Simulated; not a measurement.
Species: the radon ion Rn4+. Configuration: [Hg] 6p2. Calculated with a radial shooting solver on a logarithmic mesh with Libxc functionals: scalar-relativistic Kohn-Sham, revPBE, spin-polarised, spherical densities, point nucleus; open shells are filled with parallel spins first (spin-orbit coupling, left out, can overturn this in heavy ions).

Local quantities along the radius. ELF = 1/(1 + alpha^2) is the electron localisation function; alpha = (tau - tau_W)/tau_unif compares the Pauli kinetic energy density with that of the uniform gas (summed over spins). tau is taken from the large components.

r (bohr),ELF,alpha
0.001078,1.000,0.02226
0.001461,0.999,0.02540
0.001981,0.999,0.03028
0.002684,0.999,0.03821
0.003667,0.997,0.05235
0.00497,0.994,0.07823
0.006736,0.983,0.1314
0.009129,0.940,0.2526
0.01247,0.765,0.5539
0.0169,0.445,1.117
0.02291,0.340,1.394
0.03104,0.543,0.9180
0.04241,0.737,0.5971
0.05748,0.638,0.7528
0.0779,0.361,1.332
0.1056,0.519,0.9632
0.1442,0.708,0.6422
0.1955,0.387,1.260
0.2649,0.437,1.134
0.359,0.718,0.6263
0.4905,0.471,1.060
0.6648,0.376,1.289
0.9009,0.668,0.7052
1.221,0.501,0.9985
1.668,0.415,1.188
2.261,0.612,0.7964
3.064,0.437,1.136
4.152,0.045,4.586
5.673,0.000,57.14

On this mesh the ELF has minima near r = 0.023, 0.078, 0.23, 0.57, 1.4 bohr, which separate the shells, and maxima near 0.042 (0.74), 0.14 (0.71), 0.36 (0.72), 0.90 (0.67), 2.3 (0.61).

Cost: the run behind this took 3.3 s of wall time on one thread (processor not recorded).
